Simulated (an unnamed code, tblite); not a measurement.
Spin states of NiI2(THF)2 (C8H16I2NiO2), formally d⁸, each relaxed with r2SCAN-D4/def2-SVP in the unnamed code. Electronic energies in the gas phase.

In the def2 sets I takes a core potential; there is no spin–orbit coupling. The xTB rows come from tblite. LC-ωPBE has ω = 0.4 bohr⁻¹. Correlated methods freeze 23 core orbitals; core or outer-core shells of Ni, I are correlated, in sets that lack core-valence functions. Single mean-field runs in def2-TZVP are fitted with def2-universal-jkfit.

Singlet geometry (C2 within 0.1 Å):

| atom | x (Å) | y (Å) | z (Å) |
| --- | --- | --- | --- |
| Ni1 | -0.890 | -1.027 | -1.099 |
| I2 | -0.192 | -2.751 | -2.734 |
| I3 | -3.305 | -1.279 | -1.588 |
| O4 | 0.967 | -0.527 | -0.747 |
| C5 | 1.820 | 0.089 | -1.742 |
| C6 | 3.213 | -0.021 | -1.146 |
| C7 | 3.141 | -1.385 | -0.453 |
| C8 | 1.737 | -1.384 | 0.134 |
| H9 | 1.461 | 1.119 | -1.890 |
| H10 | 1.726 | -0.476 | -2.685 |
| H11 | 3.999 | 0.035 | -1.914 |
| H12 | 3.390 | 0.784 | -0.412 |
| H13 | 3.229 | -2.191 | -1.200 |
| H14 | 3.918 | -1.531 | 0.312 |
| H15 | 1.267 | -2.379 | 0.144 |
| H16 | 1.693 | -0.940 | 1.145 |
| O17 | -1.257 | 0.187 | 0.389 |
| C18 | -1.940 | -0.227 | 1.597 |
| C19 | -2.299 | 1.082 | 2.279 |
| C20 | -2.632 | 1.971 | 1.078 |
| C21 | -1.574 | 1.565 | 0.063 |
| H22 | -1.248 | -0.868 | 2.163 |
| H23 | -2.836 | -0.806 | 1.313 |
| H24 | -3.139 | 0.967 | 2.981 |
| H25 | -1.436 | 1.482 | 2.837 |
| H26 | -3.633 | 1.719 | 0.689 |
| H27 | -2.607 | 3.047 | 1.306 |
| H28 | -1.931 | 1.598 | -0.978 |
| H29 | -0.641 | 2.148 | 0.157 |

Triplet geometry:

```xyz
29

Ni   -0.107    0.327    1.507
I     0.274   -1.746    2.911
I    -0.612    2.780    1.881
O    -1.402   -0.291    0.106
C    -2.791   -0.259    0.546
C    -3.454   -1.419   -0.181
C    -2.306   -2.426   -0.288
C    -1.130   -1.525   -0.615
H    -3.193    0.736    0.307
H    -2.803   -0.401    1.642
H    -4.324   -1.806    0.369
H    -3.793   -1.107   -1.183
H    -2.134   -2.919    0.684
H    -2.470   -3.201   -1.051
H    -0.156   -1.902   -0.272
H    -1.079   -1.278   -1.690
O     1.378    0.354    0.160
C     2.697    0.534    0.752
C     3.487    1.307   -0.291
C     2.399    2.160   -0.948
C     1.243    1.182   -1.029
H     3.091   -0.463    0.996
H     2.573    1.112    1.685
H     4.295    1.902    0.161
H     3.939    0.619   -1.026
H     2.123    3.004   -0.293
H     2.686    2.558   -1.932
H     0.247    1.647   -0.998
H     1.318    0.517   -1.908
```

Run but left out: HF/STO-3G (singlet: restricted singlet, unstable in another Hartree–Fock run and untested here); HF/def2-TZVP, MP2/def2-TZVP (singlet: restricted singlet, unstable towards broken spin symmetry).

Only these spin states were relaxed.

```tsv
level	triplet − singlet (kcal/mol)	lowest of these	remarks
GFN1-xTB	13.4	singlet	–
GFN2-xTB	10.1	singlet	–
PBE-D4/def2-TZVP	-3.8	triplet	restricted SCF unstable in HF (singlet)
BLYP-D4/def2-TZVP	-4.3	triplet	restricted SCF unstable in HF (singlet)
r2SCAN-D4/def2-TZVP	-17.7	triplet	restricted SCF unstable in HF (singlet)
PBE0-D4/def2-TZVP	-22.0	triplet	restricted SCF unstable in HF (singlet)
LC-ωPBE/def2-TZVP	-16.4	triplet	restricted SCF unstable in HF (singlet)
ωB97X-V/def2-TZVP	-20.5	triplet	restricted SCF unstable in HF (singlet)
RPA@PBE/def2-TZVP	-10.3	triplet	restricted SCF unstable in HF (singlet)
```

| state | donor atoms | mean metal–ligand distance (Å) | range (Å) | Mulliken spin on the metal (PBE0) |
| --- | --- | --- | --- | --- |
| singlet | 4 | 2.216 | 1.95–2.48 | 0 |
| triplet | 4 | 2.269 | 2.01–2.53 | 1.73 |

⟨S²⟩ at PBE0-D4/def2-TZVP: singlet 0.00 (pure 0.00), triplet 2.01 (pure 2.00).

Change of the triplet − singlet gap on mixing in exact exchange, in kcal/mol: PBE to PBE0 (25 % exact exchange) -18.3.

The xTB methods have no term that favours high spin, so they put low spin too low.

Timing: 20 timed runs behind this (inputs of 29 atoms), on 1 to 2 threads of AMD EPYC 7R13, plus one NVIDIA H100 GPU for 16 of the runs. Among them: PBE-D4/def2-TZVP single point in the unnamed code (2 runs), 17 to 26 s each on one NVIDIA H100 GPU, with 2 threads; r2SCAN-D4/def2-TZVP single point in the unnamed code (2 runs), 20 to 31 s each on one NVIDIA H100 GPU, with 2 threads; LC-wPBE/def2-TZVP single point in the unnamed code (2 runs), 26 to 29 s each on one NVIDIA H100 GPU, with 2 threads; wB97X-V/def2-TZVP single point in the unnamed code (2 runs), 37 to 47 s each on one NVIDIA H100 GPU, with 2 threads; r2SCAN-D4/def2-SVP relaxation in the unnamed code (2 runs), 97 s to 3 min each on one NVIDIA H100 GPU, with 2 threads. The times give a sense of scale, and aren't a controlled comparison. The hosts and some GPUs were shared with other jobs. The unnamed code was a development build.
